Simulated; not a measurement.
Results of a calculation; reference values are marked as such.
Al XI, configuration [He] 2s1.

Level of theory: scalar-relativistic Kohn-Sham, PBE, spin-polarised, spherical densities, finite nucleus; open shells are filled with parallel spins first; Fermi nuclear charge, rms radius 3.061 fm (a radial shooting solver on a logarithmic mesh with Libxc functionals).

Energy parts (eV):
total: -4830.570
kinetic: 4849.559
electron-nucleus: -10024.945
Hartree: 588.787
exchange-correlation: -243.971

Orbitals (lengths in bohr, moments of r in powers of bohr; r(90%) holds 90 % of the orbital's charge):
orbital,occ.,eigenvalue (eV),<r>,r(90%)
1s up,1,-1943.783,0.1191,0.212
1s down,1,-1940.591,0.1190,0.212
2s up,1,-424.7248,0.5090,0.777

The highest occupied level is 2s up at -424.72 eV. Summed over all electrons, <r^2> = 0.3406 bohr^2, which gives a Langevin (diamagnetic) susceptibility term of -0.27 x 10^-6 cm^3/mol. The spin density at the nucleus is 75.21 e/bohr^3 (1s 0.45, 2s 74.76).

Run time: the calculation behind this took 0.09 s on one thread (processor not recorded).
